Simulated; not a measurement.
CH₅BOSSi, SMILES `O=CSB[SiH3]`, relaxed with RKS PBE-D4/def2-SVP from a rough embedded geometry. The force threshold is 0.03 eV/Å; the program also tests the step.

Total charge 0; spin multiplicity 1.

Start:

```xyz
10

O     0.448    2.916   -0.439
C     0.758    1.858   -0.809
S     1.657    0.827    0.317
B     0.101   -0.053    0.949
Si   -0.646   -1.581    0.154
H     0.501    1.509   -1.822
H    -0.434    0.466    1.908
H    -1.858   -2.017    0.826
H     0.402   -2.651    0.179
H    -0.928   -1.274   -1.263
```

| step | energy (eV) | largest force (eV/Å) | largest move (Å) |
| --- | --- | --- | --- |
| 1 | -22530.8781 | 4.283 | 0.000 |
| 2 | -22531.2085 | 2.035 | 0.193 |
| 3 | -22531.3106 | 3.734 | 0.193 |
| 4 | -22531.5627 | 3.055 | 0.195 |
| 5 | -22531.8375 | 2.265 | 0.200 |
| 6 | -22532.0973 | 1.070 | 0.195 |
| 7 | -22532.2649 | 0.744 | 0.199 |
| 8 | -22532.3816 | 0.631 | 0.199 |
| 9 (rejected) | -22532.3662 | 1.735 | 0.192 |
| 10 | -22532.4243 | 0.408 | 0.096 |
| 11 | -22532.4578 | 0.374 | 0.100 |
| 12 | -22532.4898 | 0.144 | 0.150 |
| 13 | -22532.4969 | 0.023 | 0.127 |
| 14 (rejected) | -22532.4841 | 0.666 | 0.158 |
| 15 (rejected) | -22532.4965 | 0.197 | 0.078 |
| 16 | -22532.4975 | 0.073 | 0.039 |
| 17 | -22532.4978 | 0.058 | 0.034 |
| 18 | -22532.4979 | 0.040 | 0.002 |
| 19 | -22532.4979 | 0.010 | 0.007 |

End:

```xyz
10

O     0.893    2.899   -1.427
C     0.590    1.877   -0.878
S     0.872    1.593    0.922
B     0.249   -0.049    1.213
Si   -0.597   -1.426   -0.003
H     0.110    0.988   -1.375
H     0.373   -0.373    2.379
H    -1.959   -1.753    0.555
H     0.241   -2.678    0.071
H    -0.772   -1.078   -1.458
```

It took 13 s on 4 threads of an AMD EPYC 9R45 on a shared host, with 0.2 GiB of host memory at the peak.
